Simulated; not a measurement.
Computed with an electronic-structure code on PBE0-D4/def2-TZVP structures; ΔE is electronic, products minus reactants. CCSD(T)/CBS adds triple-zeta CCSD(T) − MP2 to the extrapolated MP2 energy (def2 sets, frozen cores). This one scheme is used for every species. DFT in def2-TZVPP. B3LYP here is the variant with VWN-RPA as its local correlation; programs differ in this. For Se outer-core shells are correlated without core-valence functions, which leaves a few kJ/mol of doubt a bond. Scalar relativity is left out up to krypton. One conformer a species, not always the lowest.

Reaction (substitution at a C–B bond): `BCBS` + `OC(F)=[Se]` → `BCOC(F)=[Se]` + `BS`

`BCBS`:

Z-matrix (Å, degrees):
```
C
B 1 1.565
B 1 1.551 2 104.4
H 1 1.091 2 112.7 3 123.9
H 1 1.098 2 105.3 3 -114.3
S 2 1.778 1 124.7 3 -101.6
H 2 1.195 1 121.6 3 75.9
H 3 1.197 1 120.9 2 105.3
H 3 1.197 1 120.3 2 -72.1
H 6 1.346 2 98.9 1 -1.3
```

`OC(F)=[Se]`:

```xyz
5

O    -1.039   -0.029    0.151
C     0.265    0.085    0.222
F     0.578    0.466    1.432
Se    1.450   -0.211   -1.055
H    -1.254   -0.311   -0.749
```

`BCOC(F)=[Se]`:

Z-matrix (Å, degrees):
```
C
O 1 1.436
B 1 1.547 2 112.8
H 1 1.099 2 108.9 3 -123.5
H 1 1.099 2 108.9 3 123.8
C 2 1.300 1 118.7 3 179.6
H 3 1.192 1 122.4 2 -0.3
H 3 1.194 1 116.7 2 179.8
F 6 1.314 2 107.7 1 179.9
Se 6 1.772 2 130.1 1 -0.1
```

`BS`:

Cartesian coordinates in Å:
```
B -0.161 0.324 0.453
S 0.584 -1.085 -0.306
H -0.130 0.348 1.644
H -0.659 1.188 -0.196
H 0.366 -0.775 -1.596
```

```tsv
level	ΔE (kcal/mol)	difference from CCSD(T)/CBS
r2SCAN-D4	24.1	1.1
B3LYP-D4	21.8	-1.2
ωB97X-V	21.7	-1.3
ωB97M-V	23.0	0.0
B2PLYP	22.3	-0.7
PBE	24.1	1.1
PBE0	24.3	1.3
B3LYP	21.8	-1.2
HF/def2-TZVPP	20.0	-3.0
MP2/def2-TZVPP	24.2	1.2
CCSD(T)/def2-TZVPP	22.9	-0.1
HF/def2-QZVPP	19.9	-3.1
MP2/def2-QZVPP	24.3	1.3
SCS-MP2/def2-QZVPP	22.6	-0.4
HF/CBS(def2)	19.9	-3.1
CCSD/CBS(def2)	22.8	-0.2
CCSD(T)/CBS	23.0	0
```

Largest T1 diagnostic among the species: 0.016.

In def2-TZVPP, CCSD(T) changes the Hartree–Fock value by +2.9 kcal/mol (the triples alone add +0.2 kcal/mol) and MP2 changes it by +4.3 kcal/mol.

CCSD(T)/CBS has its own doubt, a few kJ/mol and more with outer-core shells, so smaller differences from it don't rank the levels.

Wall times of runs on species here (5 to 10 atoms): PBE0-D4/def2-TZVPP single point (4 runs), 0.55 to 9.6 s each; r2SCAN-D4/def2-TZVPP single point (4 runs), 1.2 to 15 s each; wB97X-V/def2-TZVPP single point (4 runs), 1.6 to 25 s each; wB97M-V/def2-TZVPP single point (4 runs), 2.1 to 32 s each; PBE0-D4/def2-TZVP relaxation (4 runs), 4.1 s to 5.3 min each; CCSD(T)/def2-TZVPP single point (4 runs), 1.5 s to 7.7 min each. They ran on 2 to 4 threads of various AMD EPYC, Arm Neoverse and Intel Xeon processors. The hosts were shared with other jobs. The program was a development build.
